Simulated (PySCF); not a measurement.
C$_{3}$H$_{12}$InNO (SMILES CN(C)C.[OH][InH2]), singlet, at a GFN2-xTB geometry (such geometries of metal compounds can be far from the true shape) (all electrons, no relativity).

PySCF was given this input:
```python
from pyscf import gto, scf, mcscf
import numpy

mol = gto.M(
    atom='''
In    0.047681    0.688173    0.674533
H    -0.396507   -0.053259    2.130393
H     1.566807    1.410382    0.481380
O    -1.417087    1.470319   -0.387659
H    -1.782911    2.302097   -0.098019
C     0.797548   -0.664493   -1.970212
N     0.258599   -1.141380   -0.708368
C    -1.073669   -1.688878   -0.900240
C     1.136387   -2.139067   -0.122027
H     0.884293   -1.472733   -2.707281
H     1.782255   -0.226501   -1.794439
H     0.138988    0.114933   -2.354682
H    -1.477095   -1.987621    0.069437
H    -1.064395   -2.553809   -1.575296
H    -1.713093   -0.906616   -1.307689
H     1.242803   -3.017150   -0.772389
H     2.118787   -1.696568    0.050546
H     0.728629   -2.451875    0.840632
''',
    basis='sto-3g',
    charge=0,
    spin=0,
    verbose=3,
)

mf = scf.RHF(mol)
mf.kernel()
mc = mcscf.CASSCF(mf, 7, 8)
mc.fix_spin_(ss=0.0)
mc.kernel()
occ = numpy.linalg.eigvalsh(mc.fcisolver.make_rdm1(mc.ci, mc.ncas, mc.nelecas))[::-1]
ss = mc.fcisolver.spin_square(mc.ci, mc.ncas, mc.nelecas)[0]
print('natural occupations', occ.round(4), ' <S^2>', round(ss, 4))
```

### Question
What does this run give for the nuclear repulsion energy, natural occupations of the active orbitals, SCF-reference Mulliken (on the basis functions themselves) charges in atom order, SCF-reference HOMO-LUMO gap, SCF-reference HOMO energy, SCF-reference dipole moment?

### Answer

- nuclear repulsion energy = 645.5873 Eh
- natural occupations of the active orbitals = 2.00, 1.98, 1.97, 1.97, 0.04, 0.02, 0.02
- SCF-reference Mulliken (on the basis functions themselves) charges in atom order = In1 0.72, H2 -0.24, H3 -0.24, O4 -0.53, H5 0.11, C6 -0.09, N7 -0.29, C8 -0.09, C9 -0.09, H10 0.07, H11 0.09, H12 0.10, H13 0.08, H14 0.07, H15 0.10, H16 0.07, H17 0.09, H18 0.09
- SCF-reference HOMO-LUMO gap = 16.82 eV
- SCF-reference HOMO energy = -6.32 eV
- SCF-reference dipole moment = 4.45 D

### Question
Roughly what does it cost on one core?

### Answer
about 12 core-seconds (a rough figure).
